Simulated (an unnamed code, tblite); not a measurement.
Cost and result up the ladder for W(C5H4Me)2H2 (C12H16W) (29 atoms). The state is a singlet with charge 0. Geometry: PBE-D4/def2-SVP.

```
atom    x (Å)    y (Å)    z (Å)
  W1   0.2677  -0.3507  -0.0010
  C2  -1.5686  -0.6594  -1.4929
  C3  -2.9697  -0.1377  -1.3761
  C4  -0.4684   0.0060  -2.1406
  C5   0.6625  -0.9008  -2.1300
  C6   0.2671  -2.1144  -1.4452
  C7  -1.1093  -1.9431  -1.0650
  H8  -3.4741  -0.5336  -0.4737
  H9  -3.5639  -0.4447  -2.2638
 H10  -2.9854   0.9675  -1.3204
 H11  -0.5202   0.9858  -2.6285
 H12   1.6293  -0.7229  -2.6133
 H13   0.8630  -3.0239  -1.3149
 H14  -1.7171  -2.6771  -0.5236
 C15   0.9062   1.2227   1.6761
 C16   0.0378   2.1521   2.4701
 C17   1.3388  -0.0774   2.0810
 C18   2.2455  -0.6119   1.1004
 C19   2.3735   0.3921   0.0639
 C20   1.5283   1.5171   0.4115
 H21  -0.5451   2.8221   1.8095
 H22   0.6658   2.7854   3.1330
 H23  -0.6745   1.5934   3.1068
 H24   1.0184  -0.5870   2.9969
 H25   2.7944  -1.5563   1.1782
 H26   3.0424   0.3386  -0.8022
 H27   1.4396   2.4645  -0.1321
 H28  -1.0975   0.5306   0.5417
 H29  -0.3863  -1.4368   1.1540
```

The unnamed code on 2 threads of AMD EPYC 7R13 on a shared host and a share (18 GiB) of an NVIDIA H100 80GB HBM3; xTB runs through tblite. Times are rough, summed over both states, and most runs start from the orbitals of an earlier one. RPA@PBE/def2-TZVP serves as the yardstick here, not as an exact answer. The other state is a triplet at its own geometry.

In the def2 sets W takes a core potential; there is no spin–orbit coupling. The xTB rows come from tblite. LC-ωPBE has ω = 0.4 bohr⁻¹. Correlated methods freeze 12 core orbitals; core or outer-core shells of W are correlated, in sets that lack core-valence functions. Single mean-field runs in def2-TZVP are fitted with def2-universal-jkfit.

xTB has no spin-polarisation term.

```json
{"level": "GFN1-xTB", "functions": "89", "wall time": "—", "triplet − singlet (eV)": "2.41", "difference from RPA@PBE/def2-TZVP (eV)": "0.13"}
{"level": "GFN2-xTB", "functions": "73", "wall time": "—", "triplet − singlet (eV)": "0.99", "difference from RPA@PBE/def2-TZVP (eV)": "-1.29"}
{"level": "LC-ωPBE/def2-TZVP", "functions": "508", "wall time": "11 s", "triplet − singlet (eV)": "2.13", "difference from RPA@PBE/def2-TZVP (eV)": "-0.16"}
{"level": "PBE-D4/def2-TZVP", "functions": "508", "wall time": "12 s", "triplet − singlet (eV)": "2.13", "difference from RPA@PBE/def2-TZVP (eV)": "-0.16"}
{"level": "revPBE-D4/def2-TZVP", "functions": "508", "wall time": "13 s", "triplet − singlet (eV)": "2.04", "difference from RPA@PBE/def2-TZVP (eV)": "-0.24"}
{"level": "CAM-B3LYP-D4/def2-TZVP", "functions": "508", "wall time": "14 s", "triplet − singlet (eV)": "1.96", "difference from RPA@PBE/def2-TZVP (eV)": "-0.32"}
{"level": "PBE0-D4/def2-TZVP (with forces)", "functions": "508", "wall time": "15 s", "triplet − singlet (eV)": "2.13", "difference from RPA@PBE/def2-TZVP (eV)": "-0.16"}
{"level": "r2SCAN-D4/def2-TZVP (with forces)", "functions": "508", "wall time": "15 s", "triplet − singlet (eV)": "2.02", "difference from RPA@PBE/def2-TZVP (eV)": "-0.27"}
{"level": "MP2/def2-TZVP", "functions": "508", "wall time": "17 s", "triplet − singlet (eV)": "3.17", "difference from RPA@PBE/def2-TZVP (eV)": "0.88"}
{"level": "RPA@PBE/def2-TZVP", "functions": "508", "wall time": "20 s", "triplet − singlet (eV)": "2.28", "difference from RPA@PBE/def2-TZVP (eV)": "0.00"}
```
